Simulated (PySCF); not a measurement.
H₂Zn, charge +1, doublet (typed; the unrestricted solution is spin-contaminated), at a GFN2-xTB geometry (such geometries of metal compounds can be far from the true shape) (a state made from the parent by changing its charge; the spin is typed, not shown lowest).

Here is a job for PySCF.
```python
from pyscf import gto, scf, solvent

mol = gto.M(
    atom='''
Zn    0.000000    0.000000    0.000000
H    -0.000000   -0.000000   -1.565223
H     0.000000    0.000000    1.565223
''',
    basis='aug-cc-pvdz',
    charge=1,
    spin=1,
    verbose=4,
)

mf = scf.UHF(mol)
mf = mf.PCM()
mf.with_solvent.method = 'IEF-PCM'
mf.with_solvent.eps = 7.4257
mf.with_solvent.vdw_scale = 1.4
mf.kernel()
```

### Question
What does this run give for the Mulliken (on the basis functions themselves) charges in atom order, <S^2>, HOMO energy, total energy?

### Answer

```json
{
 "Mulliken (on the basis functions themselves) charges in atom order": "Zn1 0.35, H2 0.33, H3 0.33",
 "<S^2>": "0.871",
 "HOMO energy": "-11.75 eV",
 "total_energy": "-1778.7199 Eh"
}
```

These values belong to the state on which the SCF converged, which isn't shown to be the lowest.
